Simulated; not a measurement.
Consider the formal exchange of groups at a B–Si bond: `CB[SiH3]` + `BS[SiH3]` → `BS[SiH2]BC` + SiH₄.

Gas-phase electronic energies from the program, PBE0-D4/def2-TZVP geometries. CBS: MP2 limit from def2 TZ/QZ plus the TZ coupled-cluster correction, frozen cores. This one scheme is used for every species. Functionals use def2-TZVPP. One conformer a species, not always the lowest.

Question: Is it downhill or uphill in electronic energy at CCSD(T)/CBS, and by how much? (An estimate is asked.)

Answer: Computed: Downhill: ΔE = -6.6 kJ/mol.

Question: What do these levels give: r2SCAN-D4, ωB97M-V, B2PLYP, r2SCAN, PBE0, SCS-MP2/def2-TZVPP, CCSD(T)/def2-TZVPP, HF/def2-QZVPP, MP2/def2-QZVPP, SCS-MP2/def2-QZVPP, HF/CBS(def2), CCSD/CBS(def2)? (An estimate is asked.)

Answer: Computed: r2SCAN-D4 -6.8, ωB97M-V -5.7, B2PLYP -4.6, r2SCAN -5.4, PBE0 -3.3, SCS-MP2/def2-TZVPP -6.5, CCSD(T)/def2-TZVPP -6.6, HF/def2-QZVPP 1.4, MP2/def2-QZVPP -8.3, SCS-MP2/def2-QZVPP -6.3, HF/CBS(def2) 1.4, CCSD/CBS(def2) -4.6 kJ/mol.

Largest T1 diagnostic among the species: 0.014.

In def2-TZVPP, CCSD(T) changes the Hartree–Fock value by −7.8 kJ/mol (the triples alone add −1.9 kJ/mol) and MP2 changes it by −9.6 kJ/mol. The D4 term adds −5.8 kJ/mol with B3LYP and −3.6 kJ/mol with PBE0; it sums over pairs of atoms, weighted by their polarisabilities, and B3LYP, whose exchange is more repulsive, gets the larger term.

B3LYP here is the variant with VWN-RPA as its local correlation; programs differ in this.

Wall-clock times of runs on species here (5 to 13 atoms): PBE0-D4/def2-TZVPP single point (4 runs), 0.45 to 6.5 s each on 2 to 4 threads; PBE0-D4/def2-TZVP vibrational analysis (3 runs), 9 s to 1.8 min each on 2 threads. They ran on Arm Neoverse N1 or Arm Neoverse V1 (where recorded). Some hosts were shared, so the times are rough. The program was a development build.
